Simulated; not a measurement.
Species: the protactinium ion Pa+. Configuration: [Rn] 5f2 7s2.

All-electron calculation, scalar-relativistic Kohn-Sham, r2SCAN, spin-polarised, spherical densities, finite nucleus; open shells are filled with parallel spins first (spin-orbit coupling, left out, can overturn this in heavy ions); meta-GGA in the generalised Kohn-Sham scheme; Fermi nuclear charge, rms radius 5.6995 fm. Program: a radial shooting solver on a logarithmic mesh with Libxc functionals.

Energy parts (eV):
| part | energy |
|---|---|
| total | -739976.24 |
| kinetic | 865374.97 |
| electron-nucleus | -1868149.28 |
| Hartree | 275390.21 |
| exchange-correlation | -12592.14 |

Orbitals (lengths in bohr, moments of r in powers of bohr; <r^-3> diverges for s and p1/2):
orbital  occ.  eigenvalue (eV)  <r^-3>
1s up       1        -113024.6       -
1s down     1        -113024.6       -
2s up       1        -21087.19       -
2s down     1        -21087.20       -
2p up       3        -17592.63   45370
2p down     3        -17592.64   45370
3s up       1        -5323.773       -
3s down     1        -5323.552       -
3p up       3        -4347.220   10980
3p down     3        -4346.993   10980
3d up       5        -3481.233    1229
3d down     5        -3481.064    1229
4s up       1        -1360.356       -
4s down     1        -1360.244       -
4p up       3        -1039.989    2867
4p down     3        -1039.911    2866
4d up       5        -710.2064   292.0
4d down     5        -710.1139   291.9
4f up       7        -359.4691   64.63
4f down     7        -359.2799   64.62
5s up       1        -306.4073       -
5s down     1        -305.7473       -
5p up       3        -208.5035   656.8
5p down     3        -207.5381   660.5
5d up       5        -102.8417   54.26
5d down     5        -101.5274   54.69
5f up       2          -9.8434   4.868
5f down     0          -8.3900   4.772
6s up       1         -54.6741       -
6s down     1         -53.3551       -
6p up       3         -30.7803   108.8
6p down     3         -29.7732   105.9
7s up       1          -9.8800       -
7s down     1          -9.6064       -

The highest occupied level is 7s down at -9.606 eV. The electron density at the nucleus is 6.296e+06 e/bohr^3 (large components only). Summed over all electrons, <r^2> = 86.08 bohr^2, which gives a Langevin (diamagnetic) susceptibility term of -68.2 x 10^-6 cm^3/mol. For comparison, the ionisation energy in NIST's Atomic Spectra Database is 11.9 eV (semi-empirical). In exact Kohn-Sham theory the highest level is minus the ionisation energy, but local and semilocal functionals leave it too shallow, through self-interaction and a potential that decays too fast; potentials with the right tail come closer. The spin density at the nucleus is 6.65 e/bohr^3 (1s 0.07, 2s -0.14, 3s -5.11, 4s 6.42, 5s -24.30, 6s 21.00, 7s 8.71). The density falls to 0.001 e/bohr^3 at r = 5.07 bohr. Spin moment in Bohr magnetons: 2.

Cost: the calculation behind this needed 0.41 s on one thread (processor not recorded).
